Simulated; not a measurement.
A structure relaxed at PBE0-D4/def2-SVP, charge 0, singlet:

```
atom   x (Å)   y (Å)   z (Å)
 Si1  -0.511  -0.069   0.394
  F2  -1.933   0.707   0.303
  F3  -0.636  -1.056   1.676
  C4   0.823   1.168   0.724
  H5   0.924   1.872  -0.117
  H6   1.793   0.669   0.871
  H7   0.595   1.748   1.631
  C8  -0.296  -1.096  -1.129
  H9   0.651  -1.656  -1.096
 H10  -0.289  -0.465  -2.031
 H11  -1.119  -1.821  -1.226
```

Task: Give its formula, name or SMILES and point group.

Result: SiF2Me2 (C₂H₆F₂Si). Point group C2v (tolerance 0.1 Å).

Task: Summarise the bond lengths by kind (pairs closer than 1.2 times the sum of covalent radii, bridged metal pairs left out).

Result: 2 × F–Si 1.62 Å; 2 × C–Si 1.85 Å; 6 × C–H 1.10 Å.

The PBE0-D4/def2-SVP relaxation behind this (11 atoms in its input) took 24 s on 4 threads of Intel Xeon at 2.5 GHz. The host was shared with other jobs. The program was a development build.
